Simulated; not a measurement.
Reactions of C$_{2}$H$_{5}$FSZn, SMILES `C[CH](S)[Zn][F]`.

Calculated with an electronic-structure code (gas phase, PBE0-D4/def2-TZVP geometries, no zero-point term in ΔE). CBS: MP2 limit from def2 TZ/QZ plus the TZ coupled-cluster correction, frozen cores. This one scheme is used for every species. For Se outer-core shells are correlated without core-valence functions, which leaves a few kJ/mol of doubt a bond. Scalar relativity is left out up to krypton. Each species was taken in one conformer, which may not be the lowest.

Task: Order these by ΔE at CCSD(T)/CBS, lowest first. (Estimate.)
A. `C[CH](S)[Zn][F]` + `N[SiH3]` → `CC(S)N[SiH3]` + `[F][ZnH]`
B. `C[CH](S)[Zn][F]` + `PS` → `CSP` + `[F][Zn][CH2]S`
C. `C[CH](S)[Zn][F]` + `C[SeH]` → `[F][Zn][CH2][SeH]` + `CCS`
D. `C[CH](S)[Zn][F]` + `CC(=N)N` → `CNC(C)=N` + `[F][Zn][CH2]S`

Result: C (-16.4 kJ/mol), B (+1.9 kJ/mol), D (+12.6 kJ/mol), A (+26.3 kJ/mol).

Largest T1 diagnostic: 0.018, for `[F][ZnH]`.

Wall-clock times of runs on species here: PBE0-D4/def2-TZVP vibrational analysis (9 runs), 9.5 s to 2.5 min each. They ran on 2 to 4 threads of various AMD EPYC, Arm Neoverse and Intel Xeon processors (where recorded). Some shared hosts; development build.
